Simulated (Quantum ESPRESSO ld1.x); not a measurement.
Q: Pa II, configuration [Rn] 5f2 7s1 6f1 (not the ground configuration). Method: scalar-relativistic Kohn-Sham, LDA (Slater exchange, Perdew-Wang correlation), spin-polarised, spherical densities, point nucleus; open shells are filled with parallel spins first; computed with ld1.x of Quantum ESPRESSO 7.5. Some entries of the table are withheld. Estimate them.

| orbital | occ. | eigenvalue (hartree) | <r> (bohr) |
|---|---|---|---|
| 1s up | 1 | -4151.98 | 0.01387 |
| 1s down | 1 | -4151.97 | 0.01387 |
| 2s up | 1 | -773.419 | 0.05825 |
| 2s down | 1 | -773.419 | 0.05825 |
| 2p up | 3 | -644.850 | 0.05414 |
| 2p down | 3 | -644.849 | 0.05414 |
| 3s up | 1 | -194.792 | 0.1503 |
| 3s down | 1 | -194.786 | 0.1503 |
| 3p up | 3 | -159.024 | 0.1543 |
| 3p down | 3 | -159.018 | 0.1543 |
| 3d up | 5 | -127.521 | 0.1403 |
| 3d down | 5 | -127.517 | 0.1403 |
| 4s up | 1 | -49.5176 | 0.3260 |
| 4s down | 1 | -49.5130 | 0.3260 |
| 4p up | 3 | -37.8324 | 0.3509 |
| 4p down | 3 | -37.8282 | 0.3509 |
| 4d up | 5 | -25.9212 | 0.3644 |
| 4d down | 5 | -25.9166 | 0.3644 |
| 4f up | 7 | -13.2216 | 0.3623 |
| 4f down | 7 | -13.2151 | 0.3623 |
| 5s up | 1 | -11.2280 | 0.6817 |
| 5s down | 1 | -11.2069 | 0.6811 |
| 5p up | 3 | -7.63479 | 0.7683 |
| 5p down | 3 | -7.60723 | 0.7675 |
| 5d up | 5 | -3.82684 | 0.9078 |
| 5d down | 5 | -3.79169 | 0.9064 |
| 6s up | 1 | -2.09428 | 1.502 |
| 6s down | 1 | -2.05324 | 1.504 |
| 6p up | 3 | (1) | 1.839 |
| 6p down | 3 | (2) | 1.841 |
| 5f up | 2 | -0.49139 | 1.522 |
| 7s up | 1 | -0.45882 | 3.579 |
| 5f down | 0 | -0.45087 | 1.525 |
| 7s down | 0 | -0.41978 | 3.603 |
| 6f up | 1 | (3) | (4) |
| 6f down | 0 | (5) | (6) |

A: 
(1) 6p up eigenvalue (hartree): -1.22571
(2) 6p down eigenvalue (hartree): -1.18876
(3) 6f up eigenvalue (hartree): -0.09788
(4) 6f up <r> (bohr): 7.730
(5) 6f down eigenvalue (hartree): -0.07898
(6) 6f down <r> (bohr): 8.773

The run behind this needed 1.1 s of wall time on one thread (processor not recorded).
